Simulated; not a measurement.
GaH₈NO₂Si₂ (`[NH2][Ga]([O][SiH3])[O][SiH3]`). The species carries charge 0 and has multiplicity 1.

Cartesian coordinates in Å:
```
N 2.1725 -1.2194 -1.7794
Ga 0.9076 -0.4742 -0.7482
O -0.7447 -0.2794 -1.3555
Si -2.1823 0.3178 -0.8685
O 1.2732 -0.0008 0.9187
Si 0.5042 0.5368 2.2529
H 2.0402 -1.3300 -2.7697
H 3.1431 -1.1865 -1.5201
H -2.9557 -0.7092 -0.1193
H -2.0014 1.5043 0.0157
H -2.9602 0.7294 -2.0661
H 1.2889 0.1393 3.4507
H 0.3774 2.0194 2.2294
H -0.8629 -0.0476 2.3596
```

(1) List the harmonic frequencies (cm⁻¹, unscaled) at PBE0-D4/def2-TZVP. (An estimate is asked.)

(2) Is this a minimum?

(3) Give the ideal-gas thermochemistry at 298.15 K and 1 bar (rigid rotor, harmonic oscillator; point group C1, symmetry number 1).

(4) And at 400, 500, 600, 800 and 1000 K?

Results:

(1) The calculation gave: 45, 46, 59, 59, 80, 119, 150, 182, 214, 244, 356, 479, 526, 722, 725, 731, 741, 748, 779, 949, 954, 957, 960, 973, 998, 1031, 1058, 1557, 2196, 2199, 2212, 2213, 2223, 2225, 3625, 3733.

(2) Yes, all 36 modes are real.

(3) Zero-point energy 221.7 kJ/mol; H(298) − E = 254.6 kJ/mol; entropy 463.8 J/(mol·K), of which translation 173.6, rotation 124.4, vibration 165.8; G(298) − E = 116.4 kJ/mol. Modes under 100 cm⁻¹ are hindered rotations or soft bends, so the harmonic entropy is rough.

(4) 
| T (K) | H − E (kJ/mol) | S (J/mol/K) | G − E (kJ/mol) |
| --- | --- | --- | --- |
| 400 | 272.7 | 515.8 | 66.4 |
| 500 | 292.9 | 560.8 | 12.5 |
| 600 | 315.1 | 601.1 | -45.6 |
| 800 | 363.7 | 670.9 | -173.0 |
| 1000 | 416.6 | 729.8 | -313.2 |

Wall-clock times of runs on this molecule (14 atoms): PBE0-D4/def2-TZVP relaxation, 64 s; PBE0-D4/def2-TZVP vibrational analysis, 4.1 min. They ran on 8 threads of Arm Neoverse V2. The hosts were shared, so the times are rough. The program was a development build.
